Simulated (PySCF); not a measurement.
From one molecule to another.

First species: C₈H₉NS.
SMILES: `CC(=S)CC1=CC=CC=N1`

Second species: C₆H₁₆N₂Si.
SMILES: `C=CCNN(C)[SiH](C)C`

Levels: PBE0/pcSseg-1 for dipole moment, HOMO energy, LUMO energy and HOMO–LUMO gap; GFN2-xTB for rotational constant A and rotational constant C. Geometries: GFN2-xTB. Each structure is a single optimised conformer of the isolated species, non-relativistic unless stated; the electronic structure was computed with PySCF and density fitting.

Dipoles, sizes and rotational constants follow the conformer. The torsions of the flexible species, by atom-mapped SMILES:
- `[CH3:1][C:2](=[S:3])[CH2:4][c:5]1[cH:6][cH:7][cH:8][cH:9][n:10]1`: C1–C2–C4–C5 -80°, C2–C4–C5–C6 -99°
- `[CH2:1]=[CH:2][CH2:3][NH:4][N:5]([CH3:6])[SiH:7]([CH3:8])[CH3:9]`: C1–C2–C3–N4 127°, C2–C3–N4–N5 175°, C3–N4–N5–C6 91°, N4–N5–Si7–C8 -158°

Values for the first species:

```
Dipole moment         : 2.87 D
HOMO energy           : -6.20 eV
LUMO energy           : -1.93 eV
HOMO–LUMO gap         : 4.27 eV
Rotational constant A : 2.339 GHz
Rotational constant C : 0.637 GHz
```

Task: Estimate the same properties for the second species, and the change in each.

Result: 
```json
{"property": "dipole moment", "first": "2.87 D", "second": "0.65 D", "second less first": "-2.22 D"}
{"property": "HOMO energy", "first": "-6.20 eV", "second": "-5.99 eV", "second less first": "+0.21 eV"}
{"property": "LUMO energy", "first": "-1.93 eV", "second": "0.22 eV", "second less first": "+2.15 eV"}
{"property": "HOMO–LUMO gap", "first": "4.27 eV", "second": "6.21 eV", "second less first": "+1.94 eV"}
{"property": "rotational constant A", "first": "2.339 GHz", "second": "2.524 GHz", "second less first": "+0.185 GHz"}
{"property": "rotational constant C", "first": "0.637 GHz", "second": "0.576 GHz", "second less first": "-0.061 GHz"}
```

On the first: A dipole of 2.87 D is allowed in C1, and pure rotational transitions are dipole-allowed. In atomic units the dipole is 1.13 e·bohr (1 au = 2.5417 D).

On the second: The dipole equals about 2.2 × 10⁻³⁰ C·m (1 D = 3.33564 × 10⁻³⁰ C·m). A dipole of 0.65 D is allowed in C1, and pure rotational transitions are dipole-allowed.

Of two timed runs behind this (PBE0/pcSseg-1 NMR shielding; inputs of 19 to 25 atoms), the shorter took 48 s of wall time and the longer 3 min, on one thread (processor not recorded).
